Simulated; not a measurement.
Consider the ligand exchange at the In–N bond: `C[N](C)[In]([OH])[Cl]` + silanol → `[OH][In]([Cl])[O][SiH3]` + dimethylamine.

Gas-phase electronic energies from the program, PBE0-D4/def2-TZVP geometries. CCSD(T)/CBS adds triple-zeta CCSD(T) − MP2 to the extrapolated MP2 energy (def2 sets, frozen cores). Functionals use def2-TZVPP. B3LYP here is the variant with VWN-RPA as its local correlation; programs differ in this. Elements past krypton have def2 core potentials. For In outer-core shells are correlated without core-valence functions, which leaves a few kJ/mol of doubt a bond. One conformer a species, not always the lowest.

```csv
level,ΔE (kJ/mol)
PBE0-D4,-25.7
ωB97X-V,-29.8
B2PLYP,-29.7
PBE,-26.3
B3LYP,-31.8
MP2/def2-TZVPP,-21.0
CCSD/def2-TZVPP,-28.1
CCSD(T)/def2-TZVPP,-26.1
```

Problem. What does CCSD(T)/CBS give? (Best estimate.)

Solution. The calculation gave: -25.8 kJ/mol. The listed levels differ from it by 0.1, -4.0, -3.9, -0.5, -6.0, 4.8, -2.3, -0.3 kJ/mol.

Largest T1 diagnostic among the species: 0.015.

The D4 term adds +4.6 kJ/mol with B3LYP and +2.6 kJ/mol with PBE0; it sums over pairs of atoms, weighted by their polarisabilities, and B3LYP, whose exchange is more repulsive, gets the larger term. In def2-TZVPP, CCSD(T) changes the Hartree–Fock value by +19.8 kJ/mol (the triples alone add +2.0 kJ/mol) and MP2 changes it by +24.9 kJ/mol.

CCSD(T)/CBS has its own doubt, a few kJ/mol and more with outer-core shells, so smaller differences from it don't rank the levels.

Wall times of runs on species here (6 to 13 atoms): PBE0-D4/def2-TZVPP single point (4 runs), 1 to 6.5 s each on 2 to 4 threads, plus one NVIDIA H100 GPU for one of the runs; PBE0-D4/def2-TZVP vibrational analysis (3 runs), 22 s to 4.5 min each on 2 to 4 threads. They ran on AMD EPYC 7R13 or Arm Neoverse N1 (where recorded). Some hosts and some GPUs were shared, so the times are rough. The program was a development build.
